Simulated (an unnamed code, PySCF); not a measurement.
Reaction (SMILES): O.[H] (H3O) → [OH3+] + e-
Each molecule is optimised on its own at B3LYP-D3(BJ)/def2-TZVP (unnamed code).

Property: adiabatic ionisation energy (electronic energy difference), in eV. Cores are frozen in the correlated levels unless marked. UHF or UKS for open shells. No spin-orbit coupling. Non-relativistic unless marked X2C. CBS(X,Y): correlation extrapolated as X^-3; Hartree-Fock from the larger set.

```json
[
 {"level": "TPSS/def2-TZVPD", "program": "PySCF", "adiabatic ionisation energy (eV)": "6.14"},
 {"level": "B3LYP-D4/def2-TZVPD", "program": "unnamed code + dftd4", "adiabatic ionisation energy (eV)": "…"},
 {"level": "PBE0-D3(BJ)/def2-TZVPD", "program": "unnamed code + dftd3", "adiabatic ionisation energy (eV)": "6.17"},
 {"level": "PW6B95/def2-TZVPD", "program": "PySCF", "adiabatic ionisation energy (eV)": "…"},
 {"level": "HSE06-D3(BJ)/def2-TZVPD", "program": "unnamed code + dftd3", "adiabatic ionisation energy (eV)": "6.16"},
 {"level": "CCSD/STO-3G", "program": "unnamed code", "adiabatic ionisation energy (eV)": "2.39"},
 {"level": "X2C-CCSD(T)/cc-pVTZ-DK", "program": "unnamed code", "adiabatic ionisation energy (eV)": "…"},
 {"level": "CCSD(T)/CBS(cc-pVTZ,cc-pVQZ)", "program": "unnamed code", "adiabatic ionisation energy (eV)": "…"}
]
```

Q: Complete the blanks.

A: 
- B3LYP-D4/def2-TZVPD, adiabatic ionisation energy (eV): 6.30
- PW6B95/def2-TZVPD, adiabatic ionisation energy (eV): 6.20
- X2C-CCSD(T)/cc-pVTZ-DK, adiabatic ionisation energy (eV): 6.01
- CCSD(T)/CBS(cc-pVTZ,cc-pVQZ), adiabatic ionisation energy (eV): 6.15
